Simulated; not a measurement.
Nudged elastic band run: C$_{2}$H$_{8}$AlCl

Input:

```yaml
crystal:
  periodic: [false, false, false]
  atoms:
    - { symbol: Al, position_ang: [0.024509, 0.896864, -0.59546] }
    - { symbol: H, position_ang: [-0.008305, -0.408384, 2.123133] }
    - { symbol: C, position_ang: [1.761555, 0.045605, -0.963389] }
    - { symbol: H, position_ang: [1.705261, -1.063171, -0.930181] }
    - { symbol: H, position_ang: [2.110713, 0.321408, -1.983638] }
    - { symbol: H, position_ang: [2.549769, 0.377889, -0.256104] }
    - { symbol: C, position_ang: [-1.740296, 0.107918, -0.969934] }
    - { symbol: H, position_ang: [-1.744917, -0.994576, -0.830565] }
    - { symbol: H, position_ang: [-2.541879, 0.544697, -0.338609] }
    - { symbol: H, position_ang: [-2.023692, 0.297744, -2.029908] }
    - { symbol: Cl, position_ang: [0.063046, 2.91682, 0.14249] }
    - { symbol: H, position_ang: [0.004037, 0.337488, 2.298666] }
basis:
  gaussian: { orbitals: def2-SVP }
hamiltonian:
  xc: revpbe
neb:
  order_check: false
  images: 5
  f_tol: 0.2
  max_iterations: 60
  final_atoms:
    - { symbol: Al, position_ang: [0.01574677, 0.91903904, -0.60820729] }
    - { symbol: H, position_ang: [0.02794674, -0.49785482, 2.3100675] }
    - { symbol: C, position_ang: [1.7474929, 0.07983887, -1.02473736] }
    - { symbol: H, position_ang: [1.69124574, -1.02941133, -1.00864882] }
    - { symbol: H, position_ang: [2.07342763, 0.36944999, -2.04898978] }
    - { symbol: H, position_ang: [2.55089568, 0.40073919, -0.32981468] }
    - { symbol: C, position_ang: [-1.74335108, 0.13262735, -1.01435335] }
    - { symbol: H, position_ang: [-1.84928978, -0.86954232, -0.54388462] }
    - { symbol: H, position_ang: [-2.58837083, 0.76340903, -0.67085594] }
    - { symbol: H, position_ang: [-1.85953119, -0.02261621, -2.10988633] }
    - { symbol: Cl, position_ang: [0.05963764, 2.87757555, 0.27711957] }
    - { symbol: H, position_ang: [0.03395078, 0.25704765, 2.43869209] }
  initial_path:
    images:
      - { positions_ang: [[0.024509, 0.896864, -0.59546], [-0.008305, -0.408384, 2.123133], [1.761555, 0.045605, -0.963389], [1.705261, -1.063171, -0.930181], [2.110713, 0.321408, -1.983638], [2.549769, 0.377889, -0.256104], [-1.740296, 0.107918, -0.969934], [-1.744917, -0.994576, -0.830565], [-2.541879, 0.544697, -0.338609], [-2.023692, 0.297744, -2.029908], [0.063046, 2.91682, 0.14249], [0.004037, 0.337488, 2.298666]] }
      - { positions_ang: [[0.01611222, 0.59567545, -0.39875842], [-0.00652976, -0.28641367, 2.05019145], [1.74320394, 0.03380731, -0.97164522], [1.81530365, -1.05308497, -1.01263115], [1.93101643, 0.39312219, -1.97443629], [2.52513292, 0.43073995, -0.29922614], [-1.72869547, 0.07637194, -0.97735797], [-1.91887312, -0.96999916, -0.81408959], [-2.46434929, 0.65901425, -0.4494394], [-1.84994078, 0.22659906, -2.04697971], [0.07998448, 2.73659107, 0.3741126], [0.01743579, 0.53787857, 2.18676086]] }
      - { positions_ang: [[0.00771543, 0.2944869, -0.20205685], [-0.00475453, -0.16444335, 1.9772499], [1.72485288, 0.02200963, -0.97990144], [1.9253463, -1.04299894, -1.0950813], [1.75131986, 0.46483638, -1.96523459], [2.50049684, 0.48359091, -0.34234828], [-1.71709493, 0.04482588, -0.98478195], [-2.09282924, -0.94542231, -0.79761418], [-2.38681958, 0.77333151, -0.56026981], [-1.67618956, 0.15545412, -2.06405142], [0.09692295, 2.55636213, 0.60573519], [0.03083458, 0.73826915, 2.07485573]] }
      - { positions_ang: [[-0.00068135, -0.00670166, -0.00535527], [-0.00297929, -0.04247302, 1.90430835], [1.70650182, 0.01021194, -0.98815766], [2.03538895, -1.03291291, -1.17753146], [1.57162328, 0.53655057, -1.95603288], [2.47586075, 0.53644186, -0.38547042], [-1.7054944, 0.01327982, -0.99220592], [-2.26678536, -0.92084547, -0.78113877], [-2.30928987, 0.88764876, -0.67110021], [-1.50243833, 0.08430918, -2.08112313], [0.11386143, 2.3761332, 0.83735779], [0.04423337, 0.93865972, 1.96295059]] }
      - { positions_ang: [[0.00479469, 0.30187858, -0.20630594], [0.00732939, -0.19426695, 2.0395614], [1.72016551, 0.03342092, -1.0003509], [1.92067455, -1.03174572, -1.12123724], [1.7388914, 0.48085038, -1.98701851], [2.5008724, 0.49120764, -0.36691851], [-1.71811329, 0.05306233, -0.9995884], [-2.12762017, -0.90374442, -0.70205406], [-2.40231686, 0.84623552, -0.67101879], [-1.62146929, 0.04866738, -2.09071086], [0.09578683, 2.54328065, 0.65061172], [0.04080584, 0.7114557, 2.12153109]] }
      - { positions_ang: [[0.01027073, 0.61045881, -0.40725662], [0.01763806, -0.34606089, 2.17481445], [1.7338292, 0.0566299, -1.01254413], [1.80596014, -1.03057852, -1.06494303], [1.90615951, 0.42515019, -2.01800414], [2.52588404, 0.44597342, -0.34836659], [-1.73073218, 0.09284484, -1.00697087], [-1.98845498, -0.88664337, -0.62296934], [-2.49534384, 0.80482227, -0.67093736], [-1.74050024, 0.01302559, -2.1002986], [0.07771224, 2.7104281, 0.46386564], [0.03737831, 0.48425167, 2.28011159]] }
      - { positions_ang: [[0.01574677, 0.91903904, -0.60820729], [0.02794674, -0.49785482, 2.3100675], [1.7474929, 0.07983887, -1.02473736], [1.69124574, -1.02941133, -1.00864882], [2.07342763, 0.36944999, -2.04898978], [2.55089568, 0.40073919, -0.32981468], [-1.74335108, 0.13262735, -1.01435335], [-1.84928978, -0.86954232, -0.54388462], [-2.58837083, 0.76340903, -0.67085594], [-1.85953119, -0.02261621, -2.10988633], [0.05963764, 2.87757555, 0.27711957], [0.03395078, 0.25704765, 2.43869209]] }
```

Launched with:

```bash
$ dft run input.yaml --threads 2 --pin off --max-ram 3072MiB --backend cpu --events-out ev --progress --plain --runs-dir out
```

Output, in part (warnings, iteration lines, the closing report on the highest movable image, with atoms numbered from 0):

```
NEB end point (image 0): max|allowed force component| = 1.153e-2 eV/Å (the criterion of neb.relax_end_points is 4.000e-2)
NEB end point (image 6): max|allowed force component| = 8.754e-3 eV/Å (the criterion of neb.relax_end_points is 4.000e-2)
WARN: NEB: the barrier is in doubt: the path turns back at the climbing image. Check it with more images (neb.images), a lower neb.f_tol or relaxed end points
NEB iter   1: max|band force component| = 2.690e0 eV/Å  barrier→ = 1.6633 eV  barrier← = 1.6617 eV  Δτ_max = 0.2000 Å  (186 SCF iters)
NEB iter   2: max|band force component| = 1.332e0 eV/Å  barrier→ = 1.0633 eV  barrier← = 1.0617 eV  Δτ_max = 0.2000 Å  (135 SCF iters)
NEB iter   3: max|band force component| = 1.669e0 eV/Å  barrier→ = 0.8015 eV  barrier← = 0.7999 eV  Δτ_max = 0.0999 Å  (140 SCF iters)
NEB iter   4: max|band force component| = 8.984e-1 eV/Å  barrier→ = 0.5007 eV  barrier← = 0.4991 eV  Δτ_max = 0.1952 Å  (134 SCF iters)
NEB iter   5: max|band force component| = 1.293e0 eV/Å  barrier→ = 0.2771 eV  barrier← = 0.2755 eV  Δτ_max = 0.0996 Å  (131 SCF iters)
NEB iter   6: max|band force component| = 3.136e-1 eV/Å  barrier→ = 0.1403 eV  barrier← = 0.1387 eV  CI = image 3  Δτ_max = 0.1991 Å  (134 SCF iters)
NEB iter   7: max|band force component| = 7.345e-1 eV/Å  barrier→ = 0.0763 eV  barrier← = 0.0747 eV  CI = image 3  Δτ_max = 0.0990 Å  (135 SCF iters)
NEB iter   8: max|band force component| = 6.326e-1 eV/Å  barrier→ = 0.0539 eV  barrier← = 0.0523 eV  CI = image 3  Δτ_max = 0.1246 Å  (134 SCF iters)
NEB iter   9: max|band force component| = 5.334e-1 eV/Å  barrier→ = 0.0436 eV  barrier← = 0.0420 eV  CI = image 3  Δτ_max = 0.1970 Å  (133 SCF iters)
NEB iter  10: max|band force component| = 4.244e-1 eV/Å  barrier→ = 0.0234 eV  barrier← = 0.0218 eV  CI = image 3  Δτ_max = 0.0736 Å  (135 SCF iters)
NEB iter  11: max|band force component| = 2.631e-1 eV/Å  barrier→ = 0.0097 eV  barrier← = 0.0081 eV  CI = image 3  Δτ_max = 0.0674 Å  (132 SCF iters)
NEB iter  12: max|band force component| = 7.147e-2 eV/Å  barrier→ = 0.0041 eV  barrier← = 0.0025 eV  CI = image 3  Δτ_max = 0.0000 Å  (245 SCF iters)
Total energy: -21313.76556718 eV, -783.2664376048 hartree
Atom 0 at     0.023590     0.859637    -0.473105 Å, force    -0.000130     0.053989     0.023596 eV/Å
Atom 1 at    -0.036917    -0.358832     1.795889 Å, force     0.005781     0.051699     0.011960 eV/Å
Atom 2 at     1.765466     0.045683    -0.904401 Å, force    -0.011369     0.025794     0.002753 eV/Å
Atom 3 at     1.701947    -1.056277    -1.028537 Å, force     0.000572     0.002974     0.002515 eV/Å
Atom 4 at     2.143504     0.461490    -1.865064 Å, force     0.012340    -0.011161     0.004066 eV/Å
Atom 5 at     2.536485     0.267331    -0.136601 Å, force    -0.005185     0.000980    -0.012735 eV/Å
Atom 6 at    -1.734216     0.089999    -0.916079 Å, force    -0.018647     0.001677    -0.015485 eV/Å
Atom 7 at    -1.737171    -1.019232    -0.842271 Å, force     0.000010     0.016864    -0.001628 eV/Å
Atom 8 at    -2.551176     0.485240    -0.276761 Å, force     0.017610    -0.003554    -0.000015 eV/Å
Atom 9 at    -2.000445     0.340757    -1.967662 Å, force    -0.000065    -0.007690     0.005907 eV/Å
Atom 10 at     0.051007     2.874817     0.309374 Å, force     0.003935    -0.071639    -0.033965 eV/Å
Atom 11 at    -0.002273     0.389689     1.971719 Å, force    -0.004851    -0.059932     0.013032 eV/Å
Dipole moment:    -0.006142    -0.439116    -0.031366 e Å
```

It converged. The threshold of 0.2 eV/Å is loose, so the images may lie well off the minimum-energy path. The top lies less than 8 meV above the higher end, about what the thresholds resolve: the motion is nearly free. Another band between the same ends (5 images) ends at a top of the same energy, where a vibrational analysis finds no clearly imaginary modes.

Final band:

```tsv
image	path coordinate (Å)	energy (eV)
0	0.00	0.000
1	0.28	0.001
2	0.56	0.002
3	0.84	0.004
4	1.21	0.001
5	1.59	0.001
6	1.96	0.002
```

Time of the run: 95 s on 2 threads of Arm Neoverse V2 (shared host), peak memory 0.14 GiB.
